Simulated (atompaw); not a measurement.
## Scattering properties, PAW (atompaw) potential for U (Z = 92)

uranium (U), PAW, made with atompaw 4.2.0.5 (PBE, scalar-relativistic). Core [Xe] 4f14 5d10, reference 5f3 6s2 6p6 6d1 7s1 7p1. Waves: 6s (bound): rc 1.75 bohr; 7s (bound): rc 3.00 bohr; 6p (bound): rc 2.00 bohr; 7p (bound): rc 3.00 bohr; 6d (bound): rc 3.00 bohr; 6d channel at 1 Ry: rc 3.00 bohr; 5f (bound): rc 3.00 bohr; 5f channel at 1.4 Ry: rc 3.00 bohr. Local part: troulliermartins scheme with l = 4 at -0.5 Ry, radius 2.10 bohr. Core correction: smooth core density matched at 1.75 bohr. Augmentation charge: sinc compensation charge, radius 2.60 bohr; PAW radius 3.00 bohr; waves and projectors: custom polynom2 7 10 vanderbiltortho.

The phase is arctan(r·u′/u) with u = r·R(r), unwrapped; energies in Ry, scanned from -6 to 5 Ry. A pole is an energy at which the radial function vanishes at the test radius. The pseudo phase is shifted by a multiple of π to meet the all-electron one at the reference energy, and phase errors are pseudo minus all-electron; the curves can meet again beyond the range given. Levels narrower than the energy grid can be missing from the lists of poles.

Problem. For each channel, where are the poles, and over which energies does the pseudopotential scatter like the atom?

Solution.

```csv
channel,radius (bohr),reference energy (Ry),"poles, all-electron","poles, pseudo",unbroken range about the reference energy with phases within 0.05 rad,phase error 1 Ry above the reference energy (rad)
s,3.01,-0.37,"-3.56, 2.42","-3.56, -1.14, 2.33",-1.0 to 3.5,+0.017
p,3.01,-0.13,"-1.57, 4.23","-1.57, 0.62",-2.0 to 0.2,-2.533
d,3.01,-0.25,0.79,"0.79, 3.36",below 2.4,-0.000
f,3.01,-0.35,"-0.23, 3.87","-0.22, 4.76",below 3.4,+0.009
```

Note: ghost state, extra bound levels that the all-electron valence spectrum of the same l lacks: s at -15.6 eV. A true bound ghost makes a file unfit for plane-wave use.

Phases in the f channel:

```csv
E (Ry),all-electron,pseudo
-6.00,1.439,1.445
-5.52,1.433,1.440
-5.04,1.427,1.434
-4.56,1.420,1.428
-4.08,1.412,1.420
-3.60,1.403,1.411
-3.12,1.391,1.400
-2.64,1.377,1.386
-2.16,1.358,1.368
-1.68,1.331,1.342
-1.20,1.285,1.297
-0.72,1.154,1.170
-0.24,-1.552,-1.548
0.24,-1.838,-1.829
0.72,-1.995,-1.987
1.20,-2.322,-2.319
1.68,-3.357,-3.343
2.16,-4.234,-4.196
2.64,-4.499,-4.457
3.12,-4.614,-4.568
3.60,-4.683,-4.630
4.08,-4.734,-4.671
4.56,-4.780,-4.701
```

The phases are scanned on a grid, which can step over a narrow ghost, so a range of agreement may be shorter than given.

The atompaw run behind this needed 25 s of wall time on one thread (processor not recorded).
